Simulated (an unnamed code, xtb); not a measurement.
# Two isomers of C4H6Be

We compare X, `[BeH][C]#CCC`, a singlet, with Y, `[Be]1[CH]=CC[CH2]1`, a singlet. Both are isolated molecules in the gas phase, relaxed with B3LYP-D3(BJ)/6-311G**; the shapes shown needn't be the lowest conformers.

X (Å):

```tsv
atom	x (Å)	y (Å)	z (Å)
C	1.2856	0.8596	-3.4859
C	2.1629	0.3115	-2.8424
C	3.1910	-0.3468	-2.0482
C	2.6987	-0.7463	-0.6455
Be	0.1232	1.5890	-4.3451
H	-0.8292	2.1857	-5.0462
H	3.5413	-1.2347	-2.5866
H	4.0556	0.3212	-1.9629
H	1.8554	-1.4358	-0.7146
H	2.3730	0.1326	-0.0862
H	3.5010	-1.2346	-0.0878
```

Y (Å):

```yaml
atoms:
  - { symbol: C, position_ang: [0.7872, -0.6497, -2.3409] }
  - { symbol: C, position_ang: [1.2210, 0.2151, -1.3967] }
  - { symbol: C, position_ang: [2.4738, 1.0794, -1.5996] }
  - { symbol: C, position_ang: [3.1669, 0.8456, -2.9903] }
  - { symbol: Be, position_ang: [1.9972, -0.2828, -3.3764] }
  - { symbol: H, position_ang: [-0.0992, -1.2455, -2.1692] }
  - { symbol: H, position_ang: [0.7124, 0.3525, -0.4385] }
  - { symbol: H, position_ang: [3.1684, 0.8669, -0.7786] }
  - { symbol: H, position_ang: [2.1834, 2.1299, -1.4818] }
  - { symbol: H, position_ang: [3.2007, 1.7670, -3.5736] }
  - { symbol: H, position_ang: [4.1930, 0.4965, -2.8654] }
```

Energies in hartree; the thermal terms are from B3LYP-D3(BJ)/6-311G** harmonic frequencies (ideal gas, rigid rotor, one conformer each, 298.15 K, 1 atm) and include the zero-point energy:

```
                              X           Y
E, CCSD(T)/def2-SVP  −170.059479  −170.055630
    E, MP2/def2-SVP  −169.993224  −169.987697
  E, MP2/def2-TZVPP  −170.334308  −170.336140
  zero-point energy     0.083857     0.087664
       H(298 K) − E     0.091234     0.093632
       G(298 K) − E     0.054668     0.060277
```

Correct the CCSD(T) difference for the basis set by the MP2 change, then work out ΔE, ΔE₀, ΔH and ΔG for X → Y in kcal/mol (1 Eh = 627.51 kcal/mol) and the equilibrium ratio [Y]/[X].

1. Differences Y − X: CCSD(T) +0.003849, MP2 in the small set +0.005527, MP2 in the large set −0.001832 Eh.
2. ΔE = +0.003849 + (−0.001832 − (+0.005527)) = −0.003510 Eh = −2.20 kcal/mol.
3. ΔE₀ = ΔE + ΔZPE = −0.003510 + (+0.003807) Eh = +0.19 kcal/mol.
4. ΔH = ΔE + (+0.002398) Eh = −0.70 kcal/mol.
5. ΔG = ΔE + (+0.005609) Eh = +1.32 kcal/mol, so ΔS = (ΔH − ΔG)/T = −28.3 J/(mol K).
6. kT = 0.9442 mEh, so K = [Y]/[X] = exp(−ΔG/kT) = exp(−2.22) ≈ 0.11.

The sums favour X, but ΔE leans on the basis-set step (CCSD(T) alone has the other sign or is under 1 kcal/mol), so the order isn't settled. An error of 1 kcal/mol in ΔG would change K by a factor of 5.4. The basis-set step is large, which makes the value less sure. GFN2-xTB, HF/def2-SVP, MP2/def2-SVP, CCSD(T)/def2-SVP gave ΔE the other sign. Mirror images and further conformers aren't counted.

As drawn, Y has 1 C–Be, 1 C=C, 1 C–H in place of 1 C≡C, 1 Be–H. Structure X has no ring, Y a 5-membered ring.

Other levels gave ΔE = +22.8 (GFN2-xTB); −2.9 (HF/STO-3G, GFN2-xTB geometries); −4.7 (r2SCAN-D4/def2-SVP, GFN2-xTB geometries); −2.3 (B3LYP-D3(BJ)/6-311G**); +7.5 (HF/def2-SVP); +3.5 (MP2/def2-SVP); +2.4 (CCSD(T)/def2-SVP) kcal/mol. The correlated steps freeze 4 core orbitals; the last core shell of Be is correlated, in a basis made for valence electrons. Programs: unnamed code, xtb 6.7.1.

Wall time of the runs with 11 atoms in the input: unnamed code (12 runs), 0.1 to 53 s each. They ran on 2 threads of Intel Xeon 6975P-C (Granite Rapids). The hosts were shared with other jobs. The unnamed code was a development build.
